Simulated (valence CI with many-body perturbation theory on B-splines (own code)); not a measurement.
**Sensitivity of CI+MBPT for Ts¹¹¹⁺**

Calculated by relativistic CI+MBPT: four valence electrons over a frozen Dirac-Fock core [He], a basis of 6 s, 6 p, 5 d, 3 f, 1 g functions for each j, with the one-electron correlation potential Σ1 (screened to all orders), the two-electron term Σ2, the three-electron term Σ3, Breit, model QED; selected single and double excitations, second order for the rest, scaled by the run's own slope (own B-spline code, finite nucleus).

The last digits are not significant, and no measured levels were compared; by estimate large intervals hold to a few tenths of a per cent, small ones and those within an open d or f shell to about a per cent. The start configuration was taken from a lighter ion of the sequence.

The reference run has the lowest level (2s^2 2p1/2^2) J=0 and an ionisation energy of 59798.7 eV. Its largest variational space holds 7351 state functions.

Levels are named by their leading jj configuration (3d3/2^4 stands for four electrons in 3d with j = 3/2), which in mixed levels can hold well under half, so a name can repeat and another be missing. Letters in brackets count levels of one name in rising energy.

Changed runs:
A. core polarisation of operators on → off
B. highest l with Σ1, explicit Σ2 and valence Breit (higher l get mean screening factors) 3 → 2; core polarisation of operators on → off
C. size limit of the variational space 10000 → 1500
D. start configuration 2s2 2p2 → 2s2 3p2 (bad on purpose)

Excitation energies of the reference run in × 10³ cm⁻¹, and shifts in cm⁻¹:

| Level | Reference | A | B | C |
| --- | --- | --- | --- | --- |
| (2s^2 2p1/2 2p3/2) J=1 | 116851 | 0 | -384 | -30 |
| (2s^2 2p1/2 2p3/2) J=2 | 116895 | 0 | -210 | -29 |
| (2s 2p1/2^2 2p3/2) J=2 | 120595 | 0 | -282 | -37 |
| (2s 2p1/2^2 2p3/2) J=1 | 122054 | 0 | +143 | -72 |
| (2s^2 2p3/2^2) J=2 | 235170 | 0 | -367 | -23 |
| (2s^2 2p3/2^2) J=0 | 236224 | 0 | -55 | -1.5 |
| (2s 2p1/2 2p3/2^2) J=2 [a] | 237464 | 0 | -711 | -24 |
| (2s 2p1/2 2p3/2^2) J=3 | 237696 | 0 | -311 | -21 |
| (2s 2p1/2 2p3/2^2) J=0 | 239175 | 0 | -64 | -2.3 |
| (2s 2p1/2 2p3/2^2) J=2 [b] | 239413 | 0 | +134 | -42 |
| (2s 2p1/2 2p3/2^2) J=1 [a] | 239457 | 0 | +54 | -46 |
| (2s 2p1/2 2p3/2^2) J=1 [b] | 239472 | 0 | -22 | -51 |
| Ionisation energy (eV) | 59798.7 | 0 | -0.11 | 0 |

No effect on these energies: A.

Run D: It gave no result: the start configuration must fill the lowest shells above the core. The program said: "3p is not the lowest shell of its kind above the core".

Run times: 4 of the runs behind this took 3.4 to 6.7 s of wall time each, on one thread of Arm Neoverse V1. The hosts were shared, so the times are rough.
